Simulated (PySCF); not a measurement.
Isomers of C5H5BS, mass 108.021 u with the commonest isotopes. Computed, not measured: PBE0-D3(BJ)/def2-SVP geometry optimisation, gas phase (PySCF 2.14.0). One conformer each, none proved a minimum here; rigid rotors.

**Question.** Order these by rotational constant B, smallest first.
A. `[CH:1]#[C:2][B:3]([C:4]#[CH:5])[S:6][CH3:7]` with C2–B3–S6–C7 180°
B. `[CH:1]#[C:2][C:3]#[C:4][BH:5][S:6][CH3:7]` with C4–B5–S6–C7 180°
C. `[S:1]=[CH:2][C:3]1=[CH:4][CH:5]=[CH:6][BH:7]1` with S1–C2–C3–C4 180°

**Answer.** B (658.1 MHz), C (1221 MHz), A (1751 MHz).

**Question.** Order these by dipole moment, largest first.
A. `[S:1]=[CH:2][C:3]1=[CH:4][CH:5]=[CH:6][BH:7]1` with S1–C2–C3–C4 180°
B. `[CH:1]#[C:2][B:3]([C:4]#[CH:5])[S:6][CH3:7]` with C2–B3–S6–C7 180°
C. `[CH:1]#[C:2][C:3]#[C:4][BH:5][S:6][CH3:7]` with C4–B5–S6–C7 180°

**Answer.** A (3.94 D), B (1.58 D), C (1.04 D).

**Question.** Order these by rotational constant A, smallest first.
A. `[CH:1]#[C:2][C:3]#[C:4][BH:5][S:6][CH3:7]` with C4–B5–S6–C7 180°
B. `[S:1]=[CH:2][C:3]1=[CH:4][CH:5]=[CH:6][BH:7]1` with S1–C2–C3–C4 180°
C. `[CH:1]#[C:2][B:3]([C:4]#[CH:5])[S:6][CH3:7]` with C2–B3–S6–C7 180°

**Answer.** C (2649 MHz), B (7270 MHz), A (17153 MHz).

| SMILES | point group | Ia (u·Å²) | Ib (u·Å²) | Ic (u·Å²) | κ | μa (D) | μb (D) | μc (D) |
| --- | --- | --- | --- | --- | --- | --- | --- | --- |
| C#CB(C#C)SC | Cs | 190.81 | 288.58 | 476.15 | -0.13 | 1.27 | 0.94 | 0.00 |
| C#CC#CBSC | Cs | 29.46 | 767.94 | 794.15 | -1.00 | 0.99 | 0.31 | 0.00 |
| S=CC1=CC=CB1 | Cs | 69.52 | 413.96 | 483.47 | -0.94 | 3.61 | 1.59 | 0.00 |

Timing: 3 timed runs behind this (PBE0-D3(BJ)/def2-SVP geometry optimisation; inputs of 12 atoms) took 30 to 69 s of wall time each, on one thread of Arm Neoverse N1 or Arm Neoverse V1. The hosts were shared with other jobs.
